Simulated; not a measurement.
C2H6Cl2Hf, SMILES `[CH3][Hf]([CH3])([Cl])[Cl]`. Charge 0, multiplicity 1. Hf: def2 effective core potential.

Z-matrix (Å, degrees):
```
C
Hf 1 2.190
H 1 1.097 2 110.8
H 1 1.097 2 110.8 3 119.5
H 1 1.096 2 112.2 3 -120.2
C 2 2.190 1 103.6 3 -59.6
Cl 2 2.344 1 108.6 3 55.8
Cl 2 2.344 1 108.6 3 -175.0
H 6 1.096 2 112.2 1 179.6
H 6 1.097 2 110.8 1 -60.1
H 6 1.097 2 110.8 1 59.4
```

(1) List the harmonic frequencies (cm⁻¹, unscaled) at PBE0-D4/def2-TZVP. (Estimate.)

(2) Is this a minimum?

(3) Give the ideal-gas thermochemistry at 298.15 K and 1 bar (rigid rotor, harmonic oscillator; point group C2v, symmetry number 2).

Results:

(1) The program gave: 49, 76, 86, 95, 119, 121, 134, 367, 371, 434, 485, 502, 514, 518, 530, 1180, 1184, 1404, 1406, 1412, 1414, 3012, 3013, 3096, 3099, 3102, 3102.

(2) Yes, all 27 modes are real.

(3) Zero-point energy 184.4 kJ/mol; H(298) − E = 213.4 kJ/mol; entropy 427.3 J/(mol·K), of which translation 179.1, rotation 115.9, vibration 132.2; G(298) − E = 86.1 kJ/mol. Modes under 100 cm⁻¹ are hindered rotations or soft bends, so the harmonic entropy is rough.

Wall-clock times of runs on this molecule (11 atoms): PBE0-D4/def2-TZVP relaxation, 39 s; PBE0-D4/def2-TZVP vibrational analysis, 77 s. They ran on 4 threads of AMD EPYC 9R45. The hosts were shared with other jobs. The program was a development build.
